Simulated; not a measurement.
Values are calculated unless marked as measured or tabulated.
Li, configuration [He] 2s1 (the NIST ground configuration). Level of theory: Dirac Kohn-Sham, PBEsol, spin-unpolarised, spherical densities, point nucleus (a radial shooting solver on a logarithmic mesh with Libxc functionals).

Normalised radial functions P(r) = r R(r) (large component), r in bohr:

r,2p1/2,2p3/2
0.02342,0.0002,0.0002
0.03252,0.0005,0.0005
0.0455,0.0009,0.0009
0.06367,0.0017,0.0017
0.08839,0.0031,0.0031
0.1237,0.0059,0.0058
0.1731,0.0107,0.0107
0.2403,0.0189,0.0189
0.3362,0.0329,0.0329
0.4705,0.0555,0.0554
0.6531,0.0887,0.0887
0.9139,0.1370,0.1370
1.279,0.2011,0.2011
1.775,0.2775,0.2775
2.484,0.3654,0.3654
3.476,0.4278,0.4277
4.826,0.4149,0.4149
6.753,0.3098,0.3098
9.449,0.1720,0.1720
13.12,0.0658,0.0658
18.36,0.0151,0.0151

2p1/2 (empty): eigenvalue -1.056 eV, 0 radial nodes, <r> = 5.07 bohr, 90 % of the charge inside 8.34 bohr. 2p3/2 (empty): eigenvalue -1.056 eV, 0 radial nodes, <r> = 5.07 bohr, 90 % of the charge inside 8.34 bohr.

Run time: the run behind this took 0.03 s on one thread (processor not recorded).
